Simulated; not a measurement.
Reactions of `FC(Cl)=C=C[SiH3]`.

Program: an electronic-structure code. Geometries: PBE0-D4/def2-TZVP. ΔE: electronic, gas phase. CCSD(T)/CBS adds triple-zeta CCSD(T) − MP2 to the extrapolated MP2 energy (def2 sets, frozen cores). This one scheme is used for every species. Functionals use def2-TZVPP. def2 core potentials past Kr. For Ge, Sn outer-core shells are correlated without core-valence functions, which leaves a few kJ/mol of doubt a bond. Scalar relativity is left out up to krypton. Each species was taken in one conformer, which may not be the lowest.

```csv
reaction,MP2/CBS(def2) (kJ/mol),HF/CBS(def2) (kJ/mol),PBE0-D4 (kJ/mol)
`FC(Cl)=C=C[SiH3]` + `O[CH2][AlH][Cl]` → `[SiH3]O[CH2][AlH][Cl]` + `C=C=C(F)Cl`,-90,-92,-83
`FC(Cl)=C=C[SiH3]` + `N=CCl` → `[SiH3]/N=C/Cl` + `C=C=C(F)Cl`,-41,-48,-36
`FC(Cl)=C=C[SiH3]` + `C[O][Zn][OH]` → `C[O][Zn][O][SiH3]` + `C=C=C(F)Cl`,-98,-128,-91
`FC(Cl)=C=C[SiH3]` + `F[SiH]1[O][GeH2]1` → `F[Si@H]1[O][Ge@H]1[SiH3]` + `C=C=C(F)Cl`,-15,-9,-25
`FC(Cl)=C=C[SiH3]` + `CO[SiH](O)O` → `CO[SiH](O)O[SiH3]` + `C=C=C(F)Cl`,-95,-119,-88
`FC(Cl)=C=C[SiH3]` + `[OH][SnH2][Cl]` → `[SiH3][O][SnH2][Cl]` + `C=C=C(F)Cl`,-96,-117,-86
```

(1) Give the CCSD(T)/CBS values in the same order. (Best estimate.)

Largest T1 diagnostic: 0.017, for `C[O][Zn][OH]`.

## Answers

(1) The program gave: -90, -38, -100, -20, -97, -97 kJ/mol.

Wall-clock times of runs on species here: PBE0-D4/def2-TZVP vibrational analysis (10 runs), 28 s to 2.6 min each. They ran on 2 to 4 threads of various AMD EPYC, Arm Neoverse and Intel Xeon processors (where recorded), plus one NVIDIA H100 GPU for one of the runs. Some shared hosts and GPUs; development build.
